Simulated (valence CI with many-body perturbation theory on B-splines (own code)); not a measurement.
Ac XLIX: E2, M1 decay

Method: valence CI with perturbative core correlation (CI+MBPT): five valence electrons over a frozen Dirac-Fock core [Kr], radial functions for each j: 7 s, 7 p, 8 d, 6 f, 4 g, 1 h, with the one-electron correlation potential Σ1 (screened to all orders), the two-electron term Σ2, the three-electron term Σ3, Breit, model QED; selected single and double excitations, second order for the rest (own B-spline code, finite nucleus).

No measured spectrum was set against this ion. As an estimate, large intervals hold to a few tenths of a per cent, small ones and those within an open d or f shell to about a per cent. The list stops below the first excitations out of the core. Only levels of the ground parity were solved; by the run's estimate the other parity begins above the list, which can be wrong where configurations are misplaced.

Lines 51 to 100 of 120 in falling wavelength, among levels below 1401700 cm⁻¹, chosen from the decays that carry over 1 % of a level's rate. Wavelengths and rates use the calculated energies. Electric multipoles are in the length gauge, E1 and E2 with the static RPA response of the core. Weak lines are less certain than strong ones. Lines between different terms over intervals too small for the method are left out, as are lines whose strength nearly cancels. The highest levels of a list are the least certain. Branching is blank where the lifetime is uncertain.

Levels are named by their leading jj configuration (3d3/2^4 stands for four electrons in 3d with j = 3/2), which in mixed levels can hold well under half, so a name can repeat and another be missing. Letters in brackets count levels of one name in rising energy.

| λ vac (Å) | Upper | Lower | Type | A (s⁻¹) | Branch % |
| --- | --- | --- | --- | --- | --- |
| 261.6 | (4d3/2 4d5/2^4) J=7/2 [a] | (4d3/2^2 4d5/2^3) J=5/2 [b] | M1 | 3.70e+05 | 16.0 |
| 261.2 | (4d3/2 4d5/2^4) J=5/2 [a] | (4d3/2^2 4d5/2^3) J=7/2 [a] | M1 | 5.43e+05 | 16.2 |
| 260.7 | (4d3/2^2 4d5/2^3) J=3/2 [b] | (4d3/2^3 4d5/2^2) J=1/2 | M1 | 7.71e+04 | 13.4 |
| 260.6 | (4d3/2 4d5/2^4) J=9/2 | (4d3/2^2 4d5/2^3) J=7/2 [b] | M1 | 2.21e+05 | 13.4 |
| 259.9 | (4d3/2^2 4d5/2^3) J=13/2 | (4d3/2^3 4d5/2^2) J=11/2 | M1 | 1.73e+05 |  |
| 259.6 | (4d3/2^2 4d5/2^3) J=1/2 [a] | (4d3/2^3 4d5/2^2) J=3/2 [a] | M1 | 1.09e+06 | 67.0 |
| 258.8 | (4d3/2^3 4d5/2^2) J=3/2 [a] | (4d3/2^4 4d5/2) J=5/2 | M1 | 1.13e+06 | 100.0 |
| 255.2 | (4d3/2 4d5/2^4) J=9/2 | (4d3/2^2 4d5/2^3) J=9/2 [b] | M1 | 6.89e+05 | 41.9 |
| 254.9 | (4d3/2 4d5/2^4) J=3/2 [a] | (4d3/2^2 4d5/2^3) J=5/2 [b] | M1 | 3.24e+05 | 11.3 |
| 254.6 | (4d3/2^2 4d5/2^3) J=7/2 [b] | (4d3/2^3 4d5/2^2) J=5/2 [b] | M1 | 2.33e+04 | 5.4 |
| 253.9 | (4d3/2^2 4d5/2^3) J=3/2 [a] | (4d3/2^3 4d5/2^2) J=3/2 [a] | M1 | 1.04e+06 | 48.1 |
| 253.4 | (4d3/2 4d5/2^4) J=5/2 [b] | (4d3/2^2 4d5/2^3) J=3/2 [b] | M1 | 3.86e+05 | 21.4 |
| 252.9 | (4d3/2 4d5/2^4) J=5/2 [b] | (4d3/2^2 4d5/2^3) J=5/2 [c] | M1 | 8.02e+04 | 4.4 |
| 252.8 | (4d3/2 4d5/2^4) J=3/2 [a] | (4d3/2^2 4d5/2^3) J=3/2 [a] | M1 | 1.16e+06 | 40.4 |
| 251.8 | (4d3/2^2 4d5/2^3) J=5/2 [b] | (4d3/2^3 4d5/2^2) J=3/2 [a] | M1 | 1.73e+05 | 14.2 |
| 250.9 | (4d3/2^2 4d5/2^3) J=5/2 [c] | (4d3/2^3 4d5/2^2) J=5/2 [b] | M1 | 4.05e+04 | 2.7 |
| 250.4 | (4d3/2^2 4d5/2^3) J=3/2 [b] | (4d3/2^3 4d5/2^2) J=5/2 [b] | M1 | 3.19e+05 | 55.4 |
| 250.4 | (4d3/2^2 4d5/2^3) J=9/2 [b] | (4d3/2^3 4d5/2^2) J=9/2 | M1 | 7.86e+05 | 56.8 |
| 249.3 | (4d3/2 4d5/2^4) J=5/2 [b] | (4d3/2^2 4d5/2^3) J=7/2 [b] | M1 | 2.86e+04 | 1.6 |
| 248.9 | (4d3/2 4d5/2^4) J=11/2 | (4d3/2^2 4d5/2^3) J=13/2 | M1 | 2.51e+05 | 14.0 |
| 247.7 | (4d3/2^2 4d5/2^3) J=5/2 [b] | (4d3/2^3 4d5/2^2) J=7/2 [a] | M1 | 4.08e+05 | 33.6 |
| 247.5 | (4d3/2 4d5/2^4) J=3/2 [a] | (4d3/2^2 4d5/2^3) J=1/2 [a] | M1 | 8.18e+05 | 28.5 |
| 245.4 | (4d3/2^2 4d5/2^3) J=7/2 [b] | (4d3/2^3 4d5/2^2) J=9/2 | M1 | 2.37e+05 | 54.8 |
| 244.7 | (4d3/2^2 4d5/2^3) J=1/2 [b] | (4d3/2^3 4d5/2^2) J=1/2 | M1 | 5.07e+05 | 47.6 |
| 244.5 | (4d3/2^3 4d5/2^2) J=9/2 | (4d3/2^4 4d5/2) J=5/2 | E2 | 4.19e+02 | 60.9 |
| 244.2 | (4d3/2 4d5/2^4) J=7/2 [a] | (4d3/2^2 4d5/2^3) J=9/2 [a] | M1 | 7.55e+05 | 32.6 |
| 243.0 | (4d3/2^2 4d5/2^3) J=7/2 [c] | (4d3/2^3 4d5/2^2) J=7/2 [b] | M1 | 2.98e+05 | 40.3 |
| 243.0 | (4d3/2^2 4d5/2^3) J=7/2 [a] | (4d3/2^3 4d5/2^2) J=5/2 [a] | M1 | 3.21e+05 | 24.8 |
| 238.8 | (4d3/2^2 4d5/2^3) J=9/2 [b] | (4d3/2^3 4d5/2^2) J=11/2 | M1 | 2.58e+05 | 18.7 |
| 238.2 | (4d3/2 4d5/2^4) J=5/2 [a] | (4d3/2^2 4d5/2^3) J=5/2 [a] | M1 | 2.53e+06 | 75.3 |
| 238.0 | (4d3/2 4d5/2^4) J=11/2 | (4d3/2^2 4d5/2^3) J=9/2 [a] | M1 | 3.22e+05 | 17.9 |
| 237.2 | (4d3/2 4d5/2^4) J=7/2 [a] | (4d3/2^2 4d5/2^3) J=7/2 [a] | M1 | 6.42e+05 | 27.8 |
| 236.0 | (4d3/2^3 4d5/2^2) J=5/2 [b] | (4d3/2^4 4d5/2) J=5/2 | M1 | 1.36e+04 | 66.1 |
| 236.0 | (4d3/2^3 4d5/2^2) J=5/2 [b] | (4d3/2^4 4d5/2) J=5/2 | E2 | 1.91e+03 | 9.3 |
| 234.7 | (4d3/2 4d5/2^4) J=11/2 | (4d3/2^2 4d5/2^3) J=11/2 | M1 | 1.03e+06 | 57.4 |
| 233.6 | (4d3/2^2 4d5/2^3) J=7/2 [c] | (4d3/2^3 4d5/2^2) J=5/2 [b] | M1 | 1.33e+05 | 18.0 |
| 233.5 | (4d3/2^2 4d5/2^3) J=3/2 [c] | (4d3/2^3 4d5/2^2) J=3/2 [b] | M1 | 1.94e+05 | 46.1 |
| 233.2 | (4d3/2^2 4d5/2^3) J=9/2 [b] | (4d3/2^3 4d5/2^2) J=7/2 [a] | M1 | 2.10e+05 | 15.2 |
| 230.3 | (4d3/2 4d5/2^4) J=5/2 [b] | (4d3/2^2 4d5/2^3) J=5/2 [b] | M1 | 5.23e+05 | 29.0 |
| 229.4 | (4d3/2^2 4d5/2^3) J=5/2 [c] | (4d3/2^3 4d5/2^2) J=3/2 [a] | M1 | 2.24e+05 | 15.1 |
| 229.0 | (4d3/2^2 4d5/2^3) J=3/2 [b] | (4d3/2^3 4d5/2^2) J=3/2 [a] | M1 | 1.45e+05 | 25.1 |
| 228.9 | (4d3/2^2 4d5/2^3) J=7/2 [b] | (4d3/2^3 4d5/2^2) J=7/2 [a] | M1 | 1.69e+04 | 3.9 |
| 228.5 | (4d3/2 4d5/2^4) J=5/2 [b] | (4d3/2^2 4d5/2^3) J=3/2 [a] | M1 | 1.75e+05 | 9.7 |
| 227.5 | (4d3/2^3 4d5/2^2) J=1/2 | (4d3/2^4 4d5/2) J=5/2 | E2 | 1.36e+03 | 32.6 |
| 227.1 | (4d3/2^3 4d5/2^2) J=7/2 [b] | (4d3/2^4 4d5/2) J=5/2 | M1 | 2.41e+04 | 98.0 |
| 225.9 | (4d3/2^2 4d5/2^3) J=5/2 [c] | (4d3/2^3 4d5/2^2) J=7/2 [a] | M1 | 4.71e+05 | 31.6 |
| 225.9 | (4d3/2^2 4d5/2^3) J=7/2 [c] | (4d3/2^3 4d5/2^2) J=9/2 | M1 | 2.93e+05 | 39.6 |
| 225.1 | (4d3/2 4d5/2^4) J=9/2 | (4d3/2^2 4d5/2^3) J=9/2 [a] | M1 | 2.26e+04 | 1.4 |
| 224.4 | (4d3/2^2 4d5/2^3) J=9/2 [c] | (4d3/2^3 4d5/2^2) J=7/2 [b] | M1 | 3.14e+05 | 77.8 |
| 223.5 | (4d3/2^2 4d5/2^3) J=5/2 [d] | (4d3/2^3 4d5/2^2) J=3/2 [b] | M1 | 3.06e+05 | 44.5 |

Time and hardware: the run behind this took 3.9 min (wall time) on one thread of Intel Xeon Platinum 8488C (Sapphire Rapids). The host was shared, so the time is rough.
